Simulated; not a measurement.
Problem. Isoelectronic series with 92 electrons, each ion in its NIST ground configuration. Calculated with a radial shooting solver on a logarithmic mesh with Libxc functionals: Dirac Kohn-Sham, BLYP, spin-unpolarised, spherical densities, finite nucleus; open shells fill j = l - 1/2 first; Fermi nuclear charge, rms radius of each element as measured or else 0.836 A^(1/3) + 0.57 fm. Total energies (hartree) and mean radii <r> (bohr) (* marks an orbital that is empty in some or all of the ions):

ion       configuration  E (hartree)  6d3/2*   5f5/2
U      [Rn] 5f3 6d1 7s2  -28066.2109   3.210   1.494
Am3+           [Rn] 5f6  -30496.0565   2.419   1.240
Cf6+           [Rn] 5f6  -33069.2874   1.880   1.009
Md9+           [Rn] 5f6  -35791.1740   1.591  0.8771
Rf12+          [Rn] 5f6  -38670.9973   1.397  0.7852
Ds18+          [Rn] 5f6  -44948.9466   1.143  0.6590

Estimate the row of Bh15+ ([Rn] 5f6).

Solution. E (hartree) -41720.0543; 6d3/2* 1.254; 5f5/2 0.7152.

Cost: 7 timed runs behind this needed 0.21 to 0.25 s of wall time each (median 0.23 s), on one thread (processor not recorded).
